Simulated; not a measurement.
Ag(en)Br2 (C2H8AgBr2N2): single points at one geometry.

```yaml
crystal:
  periodic: [false, false, false]
  atoms:
    - {symbol: Ag, position_ang: [-1.294933, -1.312641, 0.004663]}
    - {symbol: N, position_ang: [1.008685, -1.015223, 0.058965]}
    - {symbol: C, position_ang: [1.339097, 0.363316, -0.320470]}
    - {symbol: C, position_ang: [0.344978, 1.344204, 0.315268]}
    - {symbol: N, position_ang: [-1.029002, 0.994020, -0.062837]}
    - {symbol: H, position_ang: [1.316191, -1.254867, 1.010452]}
    - {symbol: H, position_ang: [1.394515, -1.731679, -0.568042]}
    - {symbol: H, position_ang: [2.376473, 0.659110, -0.043772]}
    - {symbol: H, position_ang: [1.270344, 0.436984, -1.426376]}
    - {symbol: H, position_ang: [0.420354, 1.277411, 1.421185]}
    - {symbol: H, position_ang: [0.626011, 2.385392, 0.037418]}
    - {symbol: H, position_ang: [-1.272550, 1.294852, -1.015472]}
    - {symbol: H, position_ang: [-1.750723, 1.372178, 0.562870]}
    - {symbol: Br, position_ang: [-3.788846, -1.010535, 0.057303]}
    - {symbol: Br, position_ang: [-0.960605, -3.802552, -0.031165]}
basis:
  gaussian: {orbitals: def2-TZVP, initial_orbitals: start.molden}
magnetization: {spin_polarized: true, initial_magnetization: 1}
hamiltonian: {xc: r2scan, dispersion: d4}
scf: {omitted_lower_state_checks: [starts]}
output: {orbitals: {seedname: orbitals}}
```

The file start.molden holds the orbitals of an earlier run on this structure, at another level or in another basis.

```sh
$ dft run in.yaml --threads 6 --pin off --events-out ev --progress --plain --max-ram 7833MiB
```

It prints (some lines left out):

```
Functional definition: r2SCAN
2127 factors; their error is unknown
mean field evaluation 1: about -149279.2198 eV, gradient 7.2e0 eV
mean field evaluation 2: about -149279.2995 eV, gradient 1.2e-1 eV
mean field evaluation 4: about -149279.2219 eV, gradient 1.2e-3 eV
mean field evaluation 8: about -149279.2218 eV, gradient 1.9e-5 eV
mean field -149279.22184293 eV, -5485.9102176371 hartree, gradient 1.9e-5 eV, S^2 0.753055; 0 other end points of the search recorded, 0 dependent functions left out
reference -149279.22186166 eV, -5485.9102183251 hartree; 62, 61 occupied and 246, 247 virtual orbitals, 2127 factors
Total energy: -149279.34451850 eV, -5485.9147258809 hartree
Checks for a lower state left out: starts
```

Hardware: 6 threads of Intel Xeon on a shared host. Wall time 14 s, peak host memory 0.83 GiB.

The first input with `hamiltonian: {xc: {name: revPBE}, dispersion: d4}`, `output: {forces: true, orbitals: {seedname: orbitals}}` (abridged; 9 s):

```
Functional definition: revPBE
mean field -149269.19149936 eV, -5485.5416093096 hartree, gradient 9.2e-6 eV, S^2 0.751509
Total energy: -149270.51366200 eV, -5485.5901978903 hartree
Atom 0 force     0.035570     0.035935    -0.000213 eV/Å
Atom 1 force     0.123164    -0.418448     0.170352 eV/Å
Atom 2 force     0.313212     0.280374    -0.336317 eV/Å
Atom 3 force     0.276150     0.317163     0.335986 eV/Å
Atom 4 force    -0.419802     0.117228    -0.170480 eV/Å
Atom 5 force    -0.078291     0.086791    -0.231886 eV/Å
Atom 6 force    -0.090364     0.208872     0.128484 eV/Å
Atom 7 force    -0.270747    -0.086070    -0.045677 eV/Å
Atom 8 force    -0.004434    -0.040085     0.283555 eV/Å
Atom 9 force    -0.040135    -0.005041    -0.283835 eV/Å
Atom 10 force    -0.082308    -0.272155     0.045851 eV/Å
Atom 11 force     0.087173    -0.076324     0.232477 eV/Å
Atom 12 force     0.210451    -0.087820    -0.128341 eV/Å
Atom 13 force    -0.080506     0.019704     0.000519 eV/Å
Atom 14 force     0.020869    -0.080124    -0.000476 eV/Å
Dipole moment:     1.638824     1.660444    -0.009968 e Å
Checks for a lower state left out: starts
```

The first input with `gaussian: {orbitals: def2-SVP, initial_orbitals: start.molden}`, `hamiltonian: {xc: pbe, dispersion: d4}` (abridged; 4 s):

```
Functional definition: PBE
mean field -149230.39270973 eV, -5484.1157800892 hartree, gradient 3.5e-5 eV, S^2 0.751112
Total energy: -149230.86775597 eV, -5484.1332377166 hartree
Checks for a lower state left out: starts
```

As the first input, with `gaussian: {orbitals: def2-SVP, initial_orbitals: start.molden}`, `hamiltonian: {xc: pbe0, dispersion: d4}` (abridged; 7 s):

```
Functional definition: PBE0
mean field -149235.30029445 eV, -5484.2961305012 hartree, gradient 2.1e-5 eV, S^2 0.754394
Total energy: -149235.70972170 eV, -5484.3111766754 hartree
Checks for a lower state left out: starts
```

The first input with `correlation: {method: mp2}` and without the key `hamiltonian` (abridged; 18 s):

```
Functional definition: HF
mean field -149128.38537518 eV, -5480.3670796877 hartree, gradient 5.6e-6 eV, S^2 0.771572
22 core orbitals not correlated: weight in the atoms' cores, before any rotation towards them, 1.000 or more for the frozen orbitals, at most 0.000 for the correlated occupied ones
second order -49.41309971 eV of doubles, -0.00000000 eV of singles
Total energy: -149177.79847489 eV, -5482.1829776088 hartree
Checks for a lower state left out: starts
```

The first input with `hamiltonian: {xc: {name: CAM-B3LYP}, dispersion: d4}` (abridged; 30 s):

```
Functional definition: CAM-B3LYP
mean field -149284.61649401 eV, -5486.1084674074 hartree, gradient 1.9e-5 eV, S^2 0.756768
Total energy: -149285.03947825 eV, -5486.1240117917 hartree
Checks for a lower state left out: starts
```

The first input with `hamiltonian: {xc: pbe, dispersion: d4}` (abridged; 11 s):

```
Functional definition: PBE
mean field -149254.16214377 eV, -5484.9892906789 hartree, gradient 1.5e-5 eV, S^2 0.751338
Total energy: -149254.63718382 eV, -5485.0067480788 hartree
Checks for a lower state left out: starts
```

Geometry: PBE-D4/def2-SVP.

In the def2 sets Ag takes a core potential; there is no spin–orbit coupling. Correlated methods freeze 22 core orbitals; core or outer-core shells of Ag, Br are correlated, in sets that lack core-valence functions.
